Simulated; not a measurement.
Trial structure: [Br3Ge]+ (intended: bonds Br1–Ge2, Ge2–Br3, Ge2–Br4), every atom displaced at random, sigma 0.20 A.

```xyz
4

Br     2.2585    -0.9707    -0.0395
Ge    -0.2340     0.3069    -0.1545
Br    -1.7663    -1.6817    -0.0002
Br    -0.2582     2.3454     0.1942
```
Charge +1, spin multiplicity 1.

The numbers are results of PBE0/def2-TZVP, restricted, not measurements.

After 5 energy evaluations the energy has fallen by 56.7 kcal/mol and the intended bonds are there. The end point (D3h): minimum.

Final geometry:
Bonds (Å): Br1–Ge2 2.203, Ge2–Br3 2.203, Ge2–Br4 2.203; angles (°): Br1–Ge2–Br3 120.0, Br1–Ge2–Br4 120.0, Br3–Ge2–Br4 120.0.

Bonds are judged by distance (1.2 times the sum of covalent radii, 1.32 for bridging hydrogen, 1.5 where pieces are held stiffly; atoms across a flat four-ring of two O, N, S or halogen bridges, and doubly bridged s-block atoms, are not joined).
